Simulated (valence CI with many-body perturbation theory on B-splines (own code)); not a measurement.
## Forbidden lines of Ds103+

Calculated by valence CI with perturbative core correlation (CI+MBPT): five valence electrons over a frozen Dirac-Fock core [He], a basis of 9 s, 9 p, 8 d, 6 f, 3 g, 1 h functions for each j, with the one-electron correlation potential Σ1, the two-electron term Σ2, the three-electron term Σ3, Breit, model QED; selected CI, second order for the rest (own B-spline code, finite nucleus).

No measured spectrum was set against this ion. As an estimate, large intervals hold to a few tenths of a per cent, small ones and those within an open d or f shell to about a per cent. Among the levels kept, up to 1700 cm⁻¹ of a level comes from second order outside the variational space, and about a tenth of that is noise between levels of different J, which matters for small intervals.

Lines 1 to 50 of 80 in falling wavelength, among levels below 265050 × 10³ cm⁻¹, chosen from the decays that carry over 1 % of a level's rate. Wavelengths and rates use the calculated energies. Electric multipoles are in the length gauge, E1 and E2 with the static RPA response of the core. Weak lines are less certain than strong ones. Lines between different terms over intervals too small for the method are left out, as are lines whose strength nearly cancels. The highest levels of a list are the least certain.

Levels are named by their leading jj configuration (3d3/2^4 stands for four electrons in 3d with j = 3/2), which in mixed levels can hold well under half, so a name can repeat and another be missing. Letters in brackets count levels of one name in rising energy.

```
λ vac (Å)                               Upper                        Lower  Type   A (s⁻¹)  Branch %
    3.173      (2s^2 2p1/2 2p3/2 3d5/2) J=9/2  (2s^2 2p1/2 2p3/2 3s) J=5/2    E2  8.33e+10       1.8
    1.233          (2s^2 2p1/2 2p3/2^2) J=3/2   (2s^2 2p1/2^2 2p3/2) J=3/2    M1  7.84e+12      98.9
    1.233          (2s^2 2p1/2 2p3/2^2) J=3/2   (2s^2 2p1/2^2 2p3/2) J=3/2    E2  8.80e+10       1.1
    1.232          (2s^2 2p1/2 2p3/2^2) J=5/2   (2s^2 2p1/2^2 2p3/2) J=3/2    M1  1.29e+12      81.0
    1.232          (2s^2 2p1/2 2p3/2^2) J=5/2   (2s^2 2p1/2^2 2p3/2) J=3/2    E2  3.04e+11      19.0
    1.229  (2s^2 2p1/2 2p3/2 3p3/2) J=5/2 [a]   (2s^2 2p1/2^2 3p3/2) J=3/2    M1  4.88e+12       3.4
    1.228  (2s^2 2p1/2 2p3/2 3p3/2) J=1/2 [a]   (2s^2 2p1/2^2 3p3/2) J=3/2    M1  3.62e+12       2.5
    1.228  (2s^2 2p1/2 2p3/2 3p3/2) J=3/2 [a]   (2s^2 2p1/2^2 3p3/2) J=3/2    M1  1.89e+12       1.3
    1.228      (2s^2 2p1/2 2p3/2 3p1/2) J=1/2   (2s^2 2p1/2^2 3p1/2) J=1/2    M1  5.29e+12      21.3
    1.228  (2s^2 2p1/2 2p3/2 3p1/2) J=3/2 [a]   (2s^2 2p1/2^2 3p1/2) J=1/2    M1  3.57e+12      13.8
    1.228  (2s^2 2p1/2 2p3/2 3d5/2) J=7/2 [a]   (2s^2 2p1/2^2 3d5/2) J=5/2    M1  4.71e+12       6.2
    1.227      (2s^2 2p1/2 2p3/2 3d5/2) J=9/2   (2s^2 2p1/2^2 3d5/2) J=5/2    E2  1.65e+11       3.6
    1.225                (2s^2 2p3/2^3) J=3/2   (2s^2 2p1/2 2p3/2^2) J=1/2    M1  1.98e+12       8.6
    1.222  (2s^2 2p1/2 2p3/2 3p3/2) J=3/2 [b]   (2s^2 2p1/2^2 3p3/2) J=3/2    M1  3.43e+12       2.4
    1.218          (2s^2 2p1/2 2p3/2^2) J=1/2   (2s^2 2p1/2^2 2p3/2) J=3/2    M1  4.01e+12      94.6
    1.218          (2s^2 2p1/2 2p3/2^2) J=1/2   (2s^2 2p1/2^2 2p3/2) J=3/2    E2  2.29e+11       5.4
    1.214  (2s^2 2p1/2 2p3/2 3p1/2) J=3/2 [b]   (2s^2 2p1/2^2 3p1/2) J=1/2    M1  1.78e+12       3.2
    1.212                (2s^2 2p3/2^3) J=3/2   (2s^2 2p1/2 2p3/2^2) J=5/2    M1  2.05e+12       8.9
    1.212                (2s^2 2p3/2^3) J=3/2   (2s^2 2p1/2 2p3/2^2) J=5/2    E2  4.91e+11       2.1
    1.210                (2s^2 2p3/2^3) J=3/2   (2s^2 2p1/2 2p3/2^2) J=3/2    M1  8.10e+12      35.3
    1.127          (2s^2 2p1/2^2 4f5/2) J=5/2   (2s^2 2p1/2^2 3p1/2) J=1/2    E2  1.80e+13       1.0
   0.6672      (2s^2 2p1/2 2p3/2 3p1/2) J=1/2   (2s^2 2p1/2 2p3/2^2) J=1/2    M1  1.39e+12       5.6
   0.6671  (2s^2 2p1/2 2p3/2 3p1/2) J=3/2 [a]   (2s^2 2p1/2 2p3/2^2) J=1/2    E2  2.12e+12       8.2
   0.6671  (2s^2 2p1/2 2p3/2 3p1/2) J=3/2 [a]   (2s^2 2p1/2 2p3/2^2) J=1/2    M1  8.03e+11       3.1
   0.6669      (2s^2 2p1/2 2p3/2 3p1/2) J=5/2   (2s^2 2p1/2 2p3/2^2) J=1/2    E2  4.98e+12      18.8
   0.6643          (2s^2 2p1/2^2 3p1/2) J=1/2   (2s^2 2p1/2^2 2p3/2) J=3/2    E2  2.55e+13      85.8
   0.6643          (2s^2 2p1/2^2 3p1/2) J=1/2   (2s^2 2p1/2^2 2p3/2) J=3/2    M1  4.18e+12      14.1
   0.6632      (2s^2 2p1/2 2p3/2 3p1/2) J=1/2   (2s^2 2p1/2 2p3/2^2) J=5/2    E2  5.16e+12      20.8
   0.6631  (2s^2 2p1/2 2p3/2 3p1/2) J=3/2 [a]   (2s^2 2p1/2 2p3/2^2) J=5/2    M1  2.73e+12      10.6
   0.6631  (2s^2 2p1/2 2p3/2 3p1/2) J=3/2 [a]   (2s^2 2p1/2 2p3/2^2) J=5/2    E2  5.82e+11       2.3
   0.6630      (2s^2 2p1/2 2p3/2 3p1/2) J=5/2   (2s^2 2p1/2 2p3/2^2) J=5/2    E2  1.44e+13      54.3
   0.6630      (2s^2 2p1/2 2p3/2 3p1/2) J=5/2   (2s^2 2p1/2 2p3/2^2) J=5/2    M1  1.98e+12       7.5
   0.6629  (2s^2 2p1/2 2p3/2 3p1/2) J=3/2 [b]   (2s^2 2p1/2 2p3/2^2) J=1/2    E2  2.86e+12       5.2
   0.6629  (2s^2 2p1/2 2p3/2 3p1/2) J=3/2 [b]   (2s^2 2p1/2 2p3/2^2) J=1/2    M1  5.73e+11       1.0
   0.6628      (2s^2 2p1/2 2p3/2 3p1/2) J=1/2   (2s^2 2p1/2 2p3/2^2) J=3/2    E2  7.74e+12      31.3
   0.6628      (2s^2 2p1/2 2p3/2 3p1/2) J=1/2   (2s^2 2p1/2 2p3/2^2) J=3/2    M1  3.55e+12      14.3
   0.6627  (2s^2 2p1/2 2p3/2 3p1/2) J=3/2 [a]   (2s^2 2p1/2 2p3/2^2) J=3/2    E2  1.45e+13      56.0
   0.6625      (2s^2 2p1/2 2p3/2 3p1/2) J=5/2   (2s^2 2p1/2 2p3/2^2) J=3/2    E2  3.59e+12      13.6
   0.6590  (2s^2 2p1/2 2p3/2 3p1/2) J=3/2 [b]   (2s^2 2p1/2 2p3/2^2) J=5/2    E2  1.38e+13      25.2
   0.6590  (2s^2 2p1/2 2p3/2 3p1/2) J=3/2 [b]   (2s^2 2p1/2 2p3/2^2) J=5/2    M1  6.43e+11       1.2
   0.6586  (2s^2 2p1/2 2p3/2 3p1/2) J=3/2 [b]   (2s^2 2p1/2 2p3/2^2) J=3/2    M1  1.99e+12       3.6
   0.6586  (2s^2 2p1/2 2p3/2 3p1/2) J=3/2 [b]   (2s^2 2p1/2 2p3/2^2) J=3/2    E2  1.97e+12       3.6
   0.5737  (2s^2 2p1/2 2p3/2 3p3/2) J=3/2 [b]   (2s^2 2p1/2 2p3/2^2) J=1/2    E2  6.26e+12       4.4
   0.5737      (2s 2p1/2^2 2p3/2 3p3/2) J=7/2   (2s 2p1/2^2 2p3/2^2) J=5/2    E2  1.12e+13       8.4
   0.5737  (2s^2 2p1/2 2p3/2 3p3/2) J=5/2 [b]   (2s^2 2p1/2 2p3/2^2) J=1/2    E2  6.33e+12       4.3
   0.5733  (2s 2p1/2^2 2p3/2 3p3/2) J=1/2 [b]   (2s 2p1/2^2 2p3/2^2) J=3/2    E2  1.87e+13       1.3
   0.5730          (2s^2 2p1/2^2 3p3/2) J=3/2   (2s^2 2p1/2^2 2p3/2) J=3/2    E2  1.58e+13      11.5
   0.5723  (2s^2 2p1/2 2p3/2 3p3/2) J=5/2 [a]   (2s^2 2p1/2 2p3/2^2) J=5/2    E2  2.52e+12       1.8
   0.5722  (2s^2 2p1/2 2p3/2 3p3/2) J=1/2 [a]   (2s^2 2p1/2 2p3/2^2) J=5/2    E2  3.94e+12       2.7
   0.5721      (2s^2 2p1/2 2p3/2 3p3/2) J=7/2   (2s^2 2p1/2 2p3/2^2) J=5/2    E2  1.14e+13       7.8
```

The run behind this took 3.2 min (wall time) on one thread of Intel Xeon Platinum 8375C (Ice Lake). The host was shared with other jobs, which can slow a run.
